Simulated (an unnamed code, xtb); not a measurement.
One start relaxed at several levels (xtb for GFN2-xTB, else the unnamed code in def2-TZVP; the unnamed code runs unrestricted): [isotetrasilane]+ (intended: bonds 10 H–Si, 3 Si–Si), torsions set: Si1-Si2-Si3-H9 = 60 deg, Si1-Si2-Si4-H12 = 60 deg.

```xyz
14

Si    -2.2291    -0.1317     0.0386
Si     0.0076     0.4184     0.3738
Si     1.0126     1.2628    -1.5482
Si     1.2209    -1.3298     1.3164
H     -3.0323     0.9772    -0.4816
H     -2.3455    -1.2190    -0.9370
H     -2.9062    -0.5926     1.2529
H      0.0212     1.5190     1.3689
H      0.3754     2.4806    -2.0546
H      0.9443     0.2796    -2.6328
H      2.4305     1.5859    -1.3729
H      1.2287    -2.5443     0.4977
H      2.6250    -0.9977     1.5685
H      0.6472    -1.7082     2.6108
```
Charge +1, spin multiplicity 2.

Saddle points are followed down their imaginary modes. Bonds are judged by distance (1.2 times the sum of covalent radii, 1.32 for bridging hydrogen, 1.5 where pieces are held stiffly; atoms across a flat four-ring of two O, N, S or halogen bridges, and doubly bridged s-block atoms, are not joined).

The multiplicity alone is fixed; the levels may sit in different spatial states.

```
level                                                        first stationary point  lowering from it (kcal/mol)  final structure  point group  Si–Si bonds (Å)  Si–H bonds (Å)  lowest mode (cm⁻¹)  rough cost (core-s, shared machine)
------------  ---------------------------------------------------------------------  ---------------------------  ---------------  -----------  ---------------  --------------  ------------------  -----------------------------------
GFN2-xTB      very flat minimum (lowest mode 12 cm⁻¹; its symmetry is not resolved)                          0.0       same bonds           C1   2.365 to 2.468  1.457 to 1.475                  12                                    -
PBE                                                    first-order saddle, 85i cm⁻¹                          0.3       same bonds           C1   2.359 to 2.455  1.485 to 1.501                  60                                  800
B3LYP (VWN5)                                                                minimum                          0.0       same bonds           C1   2.368 to 2.480  1.471 to 1.483                  62                                 1000
```

GFN2-xTB: This xTB method has no spin polarisation; the multiplicity only sets the occupations.
PBE, B3LYP (VWN5): At the end point <S²> = 0.75.
